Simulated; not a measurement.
Values are calculated unless marked as measured or tabulated.
All-electron atom: Rg in [Rn] 5f14 6d10 7s1 (a chosen configuration; the ground configuration is not known). Level of theory: scalar-relativistic Kohn-Sham, LDA (Slater exchange, VWN5 correlation), spin-unpolarised, spherical densities, finite nucleus; Fermi nuclear charge, rms radius 6.05 fm (estimated from 0.836 A^(1/3) + 0.57 fm) (a radial shooting solver on a logarithmic mesh with Libxc functionals).

Unscreened Slater integrals over Kohn-Sham orbitals (hartree).

\begin{tabular}{lr}
integral & value \\ \hline
F0(6d,6d) & 0.48933 \\
F2(6d,6d) & 0.25317 \\
F4(6d,6d) & 0.16716 \\
F0(6d,7s) & 0.39749 \\
G2(6d,7s) & 0.14337 \\
F0(6d,6p) & 0.57815 \\
F2(6d,6p) & 0.27284 \\
G1(6d,6p) & 0.29983 \\
G3(6d,6p) & 0.18794 \\
F0(6d,5f) & 0.62610 \\
F2(6d,5f) & 0.17628 \\
F4(6d,5f) & 0.085962 \\
G1(6d,5f) & 0.058340 \\
G3(6d,5f) & 0.052313 \\
G5(6d,5f) & 0.042180 \\
F0(7s,7s) & 0.35182 \\
F0(7s,6p) & 0.43379 \\
G1(7s,6p) & 0.045971 \\
F0(7s,5f) & 0.45320 \\
G3(7s,5f) & 0.017093 \\
F0(6p,6p) & 0.75116 \\
F2(6p,6p) & 0.41096 \\
F0(6p,5f) & 0.88191 \\
F2(6p,5f) & 0.35639 \\
G2(6p,5f) & 0.17201 \\
G4(6p,5f) & 0.13714 \\
F0(5f,5f) & 1.2358 \\
F2(5f,5f) & 0.62966 \\
F4(5f,5f) & 0.41991 \\
F6(5f,5f) & 0.31214 \\
\end{tabular}

Run time: the run behind this needed 0.25 s (wall time) on one thread (processor not recorded).
